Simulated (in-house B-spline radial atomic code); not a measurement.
Ionising Th+ with different functionals

Computed with a radial B-spline atomic code at the basis-set limit: scalar-relativistic (spin-free X2C) Hamiltonian, Fermi nucleus of rms radius 5.7848 fm, spin-polarised at highest spin, spherical fractional occupations for the functionals, the average over the highest-spin determinants for Hartree-Fock. The ionisation energy is the difference of two self-consistent energies, [Rn] 6d1 7s2 → [Rn] 5f1 6d1, without Breit or QED terms; ε is the level of the shell that loses the electron (its least bound occupied spin orbital). The two configurations differ by more than the removed electron. There is no spin-orbit coupling in this Hamiltonian.

Hybrids are left out here: with spherical fractional occupations of an open shell their exact exchange keeps a self-interaction that integer-occupation calculations don't have.

```csv
method,rung,ΔSCF (eV),-ε(7s) (eV)
Hartree-Fock,Hartree-Fock,11.76,11.20
LDA VWN5,LDA,12.04,10.06
LDA PW92,LDA,12.05,10.06
LDA exchange-only,LDA,11.47,8.97
PBE,GGA,11.73,9.82
PBEsol,GGA,11.70,9.86
BLYP,GGA,11.96,9.74
RPBE,GGA,11.57,9.72
PW91,GGA,11.77,9.87
BP86,GGA,11.94,9.99
AM05,GGA,11.60,9.78
OLYP,GGA,11.02,9.44
TPSS,meta-GGA,11.48,9.74
SCAN,meta-GGA,11.69,9.83
r2SCAN,meta-GGA,11.51,9.82
revTPSS,meta-GGA,11.41,9.75
```

Problem. How do they compare with the NIST value?

Solution. NIST lists 12.1 eV ± 0.2 (measured, ground level to ground level). Errors run from -1.08 to -0.05 eV; LDA PW92 is closest (-0.05 eV), though others lie within the uncertainty of it, and part of that can be cancellation, since the calculations leave out spin-orbit coupling, Breit-QED terms, multiplet and fine-structure energies. Hartree-Fock also lacks correlation.

Time and hardware: 16 timed runs behind this took 0.71 to 1.4 s of wall time each (median 0.74 s), on one thread (processor not recorded).
